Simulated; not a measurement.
C₁₅H₁₅Br₃N₃V⁺, that is fac-VBr3(py)3 with one electron fewer. The state is a doublet with charge 1. Geometry PBE-D4/def2-SVP, that of the neutral triplet; atoms count from 1.

Cartesian coordinates in Å:
```
V -1.669 -1.049 -0.046
Br -2.784 -1.644 2.040
N -0.271 -0.328 -1.524
C 0.845 0.372 -1.211
C 1.753 0.822 -2.174
C 1.503 0.540 -3.526
C 0.347 -0.182 -3.853
C -0.515 -0.600 -2.833
H 1.009 0.575 -0.143
H 2.643 1.386 -1.859
H 2.198 0.879 -4.310
H 0.102 -0.430 -4.896
H -1.432 -1.170 -3.039
Br -3.584 -0.263 -1.357
N 0.240 -1.726 0.914
C 0.555 -1.460 2.200
C 1.764 -1.851 2.787
C 2.695 -2.561 2.017
C 2.367 -2.852 0.686
C 1.139 -2.420 0.175
H -0.215 -0.943 2.789
H 1.957 -1.608 3.842
H 3.652 -2.891 2.449
H 3.049 -3.421 0.037
H 0.826 -2.663 -0.852
Br -1.756 -3.257 -1.122
N -1.539 1.064 0.704
C -1.555 2.069 -0.205
C -1.488 3.420 0.151
C -1.412 3.766 1.508
C -1.424 2.733 2.453
C -1.492 1.406 2.011
H -1.666 1.767 -1.256
H -1.510 4.186 -0.637
H -1.362 4.820 1.821
H -1.395 2.940 3.533
H -1.570 0.572 2.725
```

Single mean-field runs in def2-TZVP are fitted with def2-universal-jkfit.

Question: Estimate the Mulliken populations of the heavy atoms from the PBE0/def2-TZVP orbitals of the program.

Answer: 
```
atom  charge (e)  spin (α − β)  d electrons
  V1        0.31          1.39         3.32
 Br2       -0.16         -0.13            –
  N3       -0.16         -0.04            –
  C4       -0.01          0.01            –
  C5       -0.10          0.00            –
  C6       -0.10          0.00            –
  C7       -0.11          0.00            –
  C8        0.00          0.00            –
Br14       -0.17         -0.10            –
 N15       -0.10         -0.04            –
 C16        0.03          0.01            –
 C17       -0.14         -0.01            –
 C18       -0.10          0.01            –
 C19       -0.13          0.00            –
 C20        0.02          0.01            –
Br26       -0.19         -0.08            –
 N27       -0.10         -0.04            –
 C28        0.01          0.01            –
 C29       -0.13         -0.01            –
 C30       -0.10          0.01            –
 C31       -0.14         -0.01            –
 C32       -0.02          0.01            –
```
Mulliken values depend strongly on the basis.

Question: Where does the spin sit?

Answer: Summed by element: V 1.39, Br -0.31, N -0.12, C 0.04, H 0.00, of 1 unpaired in all. Largest on single atoms: V1 1.39, Br2 -0.13, Br14 -0.10.

Question: And the Mayer bond orders between heavy atoms (over 0.3)?

Answer: V1–Br2 1.26 (2.44 Å); V1–N3 0.53 (2.16 Å); V1–Br14 1.24 (2.45 Å); V1–N15 0.46 (2.24 Å); V1–Br26 1.22 (2.46 Å); V1–N27 0.46 (2.25 Å); N3–C4 1.26 (1.35 Å); N3–C8 1.32 (1.36 Å); C4–C5 1.46 (1.40 Å); C5–C6 1.41 (1.40 Å); C6–C7 1.43 (1.40 Å); C7–C8 1.45 (1.40 Å); N15–C16 1.34 (1.35 Å); N15–C20 1.30 (1.35 Å); C16–C17 1.49 (1.40 Å); C17–C18 1.44 (1.40 Å); C18–C19 1.43 (1.40 Å); C19–C20 1.47 (1.40 Å); N27–C28 1.29 (1.36 Å); N27–C32 1.36 (1.35 Å); C28–C29 1.48 (1.40 Å); C29–C30 1.43 (1.40 Å); C30–C31 1.44 (1.40 Å); C31–C32 1.49 (1.40 Å).
